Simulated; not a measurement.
```yaml
crystal:
  periodic: [false, false, false]
  atoms:
    - {symbol: Cl, position_ang: [-0.414846, -2.919252, -0.061387]}
    - {symbol: Sn, position_ang: [0.710039, -1.268377, 1.472647]}
    - {symbol: Cl, position_ang: [2.504450, -0.506484, 0.405172]}
    - {symbol: C, position_ang: [-0.183891, 0.924480, -0.660920]}
    - {symbol: N, position_ang: [-0.604986, 0.049598, 0.371210]}
    - {symbol: H, position_ang: [1.051294, 1.211519, -0.575818]}
    - {symbol: H, position_ang: [-0.918355, 1.702021, -1.325024]}
    - {symbol: H, position_ang: [-1.645780, 0.137960, 0.213808]}
basis:
  gaussian: {orbitals: x2c-TZVPPall}
hamiltonian: {xc: {name: PBE-QIDH}}
relax: {f_tol: 0.0001, max_steps: 2}
```

```sh
$ dft run in.yaml --threads 4 --pin off --events-out ev --progress --plain --max-ram 10444MiB
```

Shortened log:

```
Functional definition: PBE-QIDH
1910 factors; integrals over basis functions are off by at most 3.4e-4 eV
mean field evaluation 1: about -195720.7765 eV, gradient 3.3e1 eV
mean field evaluation 2: about -195720.9878 eV, gradient 3.3e1 eV
mean field evaluation 4: about -195723.5163 eV, gradient 6.1e0 eV
mean field evaluation 8: about -195723.6155 eV, gradient 5.0e-1 eV
mean field evaluation 16: about -195723.6163 eV, gradient 7.6e-4 eV
mean field -195723.61629295 eV, -7192.7102325340 hartree, gradient 3.8e-6 eV, S^2 0.000000; 0 other end points of the search recorded, 0 dependent functions left out; unrestricted orbitals would lower it
30 core orbitals not correlated: weight in the atoms' cores, before any rotation towards them, 1.000 or more for the frozen orbitals, at most 0.000 for the correlated occupied ones
reference -195723.61630477 eV, -7192.7102329683 hartree; 20, 20 occupied and 198, 198 virtual orbitals, 1910 factors
second order -33.83412765 eV of doubles, -0.00000000 eV of singles
relax step   1: F+E_penalty+E_count = -195734.89433550 eV  Δ(F+E_penalty+E_count) = +0.000e0 eV  max|allowed force component| = 7.139e0 eV/Å  Δτ_max = 0.0000 Å  (55 SCF iters, accepted)
1910 factors; integrals over basis functions are off by at most 2.7e-4 eV
mean field evaluation 32: about -195725.7352 eV, gradient 4.0e-4 eV
mean field -195725.73515715 eV, -7192.7880993571 hartree, gradient 8.9e-6 eV, S^2 0.000000; 0 other end points of the search recorded, 0 dependent functions left out
30 core orbitals not correlated: weight in the atoms' cores, before any rotation towards them, 1.000 or more for the frozen orbitals, at most 0.000 for the correlated occupied ones
reference -195725.73516897 eV, -7192.7880997912 hartree; 20, 20 occupied and 198, 198 virtual orbitals, 1910 factors
second order -33.23587265 eV of doubles, -0.00000000 eV of singles
relax step   2: F+E_penalty+E_count = -195736.81378137 eV  Δ(F+E_penalty+E_count) = -1.919e0 eV  max|allowed force component| = 3.892e0 eV/Å  Δτ_max = 0.1930 Å  (56 SCF iters, accepted)
Error: geometry relaxation did not converge after 2 steps: max|allowed force component| = 3.89e0 eV/Å (threshold 1.0e-4). Raise `relax.max_steps` over both its present limit and 2, loosen `relax.f_tol`, or start from a geometry closer to equilibrium. Where this run's directory can be resumed (`checkpoint.write`), a resume goes on for up to `relax.max_steps` more
```

Question: Something in this input is off. What?

Answer: The relaxation is allowed too few steps for its threshold. The run did not converge.

The run that failed lasted 31 s of wall time on 4 threads of Intel Xeon Platinum 8488C. The host was shared, and the program was a development build.
